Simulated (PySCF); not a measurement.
B(F)3(NH3) (BF₃H₃N), SMILES FB(F)F.N (of its parts, which are bonded in the computed structure), neutral, multiplicity 1.

Geometry optimised at PBE0-D3(BJ)/def2-SVP. The isomer is the one that the SMILES or the coordinates give; other isomers of the formula were not compared.

All values below come from CAM-B3LYP/def2-TZVP (PySCF).

Gas-phase values at a fixed geometry.

```
Quantity                                                                                                        Value
---------------------------------------------------------------------------------------------  ----------------------
total energy                                                                                       -381.22401 hartree
point group                                                                                                       C3v
highest occupied level                                                                                      -11.82 eV
lowest empty level                                                                                            0.52 eV
orbital gap                                                                                                  12.34 eV
dipole moment                                                                                                  6.15 D
quadrupole, principal values (traceless, Buckingham form, about the centre of nuclear charge)  -4.98, -4.98, 9.96 D·Å
mean static polarisability                                                                       25.1 bohr³ (3.71 Å³)
polarisability, principal values                                                               24.5, 24.5, 26.1 bohr³
```
